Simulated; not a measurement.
Results of a calculation; reference values are marked as such.
The nuclear charge of the thorium ion Th2+ is varied continuously with 88 electrons held in [Rn] 5f1 6d1. Code: a radial shooting solver on a logarithmic mesh with Libxc functionals. Model: scalar-relativistic Kohn-Sham, PBE, spin-polarised, spherical densities, point nucleus; open shells are filled with parallel spins first (spin-orbit coupling, left out, can overturn this in heavy ions). By the Hellmann-Feynman theorem dE/dZ = E(electron-nucleus)/Z, the electronic potential at the nucleus. The scalar-relativistic energy here is not variational (the density holds large components alone), so the two differ by a part that grows with Z.

| Z | E (hartree) | E(electron-nucleus)/Z (hartree) | HOMO | e(HOMO) (eV) | <r> HOMO (bohr) |
|---|---|---|---|---|---|
| 89.6 | -26147.9019 | -735.725 | 5f | -9.215 | 1.826 |
| 89.8 | -26297.1503 | -738.442 | 5f | -11.562 | 1.732 |
| 90 | -26446.9601 | -741.164 | 5f | -14.041 | 1.658 |
| 90.2 | -26597.3324 | -743.892 | 6d | -15.945 | 2.770 |
| 90.4 | -26748.2685 | -746.624 | 6d | -17.808 | 2.697 |
| 90.6 | -26899.7696 | -749.363 | 6d | -19.734 | 2.630 |
| 90.8 | -27051.8372 | -752.108 | 6d | -21.719 | 2.568 |
| 91 | -27204.4725 | -754.859 | 6d | -23.762 | 2.510 |

The central difference of E at Z = 90 is -750.455 hartree, to compare with the third column; the second derivative is -14.1 hartree.

Timing: 8 timed runs behind this took 0.35 to 0.37 s of wall time each (median 0.37 s), on one thread (processor not recorded).
